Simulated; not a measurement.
Ac64+, configuration [Ar] 3d7 (the NIST ground configuration). Calculated with a radial shooting solver on a logarithmic mesh with Libxc functionals: scalar-relativistic Kohn-Sham, PBE, spin-polarised, spherical densities, finite nucleus; open shells are filled with parallel spins first (spin-orbit coupling, left out, can overturn this in heavy ions); Fermi nuclear charge, rms radius 5.6697 fm.

Unscreened Slater integrals over Kohn-Sham orbitals (eV). They are taken over the spin-up orbitals.

\begin{tabular}{lr}
integral & value \\ \hline
F0(3d,3d) & 180.08 \\
F2(3d,3d) & 92.870 \\
F4(3d,3d) & 60.027 \\
F0(3d,3p) & 167.82 \\
F2(3d,3p) & 80.588 \\
G1(3d,3p) & 86.420 \\
G3(3d,3p) & 57.750 \\
F0(3d,3s) & 168.95 \\
G2(3d,3s) & 69.792 \\
F0(3p,3p) & 160.87 \\
F2(3p,3p) & 80.196 \\
F0(3p,3s) & 161.49 \\
G1(3p,3s) & 105.36 \\
F0(3s,3s) & 162.48 \\
\end{tabular}

Derived for the open shells (J is the average intra-shell exchange parameter used in DFT+U). 3d: Racah B = F2/49 - 5 F4/441 = 1.215 eV, C = 35 F4/441 = 4.764 eV, C/B = 3.92, F4/F2 = 0.646, J = (F2 + F4)/14 = 10.92 eV.

Cost: the run behind this took 0.12 s of wall time on one thread (processor not recorded).
